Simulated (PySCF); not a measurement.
Isomers of C3H8GeSi. Level of theory: TDDFT wB97X-D/def2-SVPD, vertical, gas phase, core orbitals frozen in the response (PySCF). Geometries: PBE0-D3(BJ)/def2-SVP; one conformer of each isolated species. Triplets are in the Tamm–Dancoff approximation. 'Strongest' means the level of largest summed f among the lowest 10 singlets; it needn't be the same kind of state in each. Relativistic effects are left out although some hold elements past zinc.

Question: Rank by computed energy of the strongest computed level, lowest first.
A. `C#[C][GeH2][CH2][SiH3]`
B. `[CH3][GeH2][C]#C[SiH3]`
C. `[SiH2](C#CC)[GeH3]`
D. `C#[C][Ge@H]([CH3])[SiH3]`

Answer: C (7.47 eV), D (7.68 eV), B (7.83 eV), A (8.55 eV).

```
                  SMILES  strongest (eV)  gap (eV)  T1 (eV)  LUMO (eV)  α (au)  first f ≥ 0.01 (nm)    S1 mainly
        CC#C[SiH2][GeH3]            7.47     10.64     4.90       1.46   100.9                  205  H→L+1 (61%)
C#[C][Ge@H]([CH3])[SiH3]            7.68     10.96     5.07       1.56    96.7                  196    H→L (23%)
  [CH3][GeH2][C]#C[SiH3]            7.83     11.03     4.70       1.26    96.5                  163  H-1→L (45%)
  C#[C][GeH2][CH2][SiH3]            8.55     11.46     5.10       1.56    91.7                  159  H→L+1 (32%)
```

H and L stand for HOMO and LUMO.

Time and hardware: 4 timed runs behind this (TDDFT wB97X-D/def2-SVPD; inputs of 13 atoms) needed 70 s to 2.1 min of wall time each, on one thread of Arm Neoverse V1 or Arm Neoverse V2. The hosts were shared with other jobs.
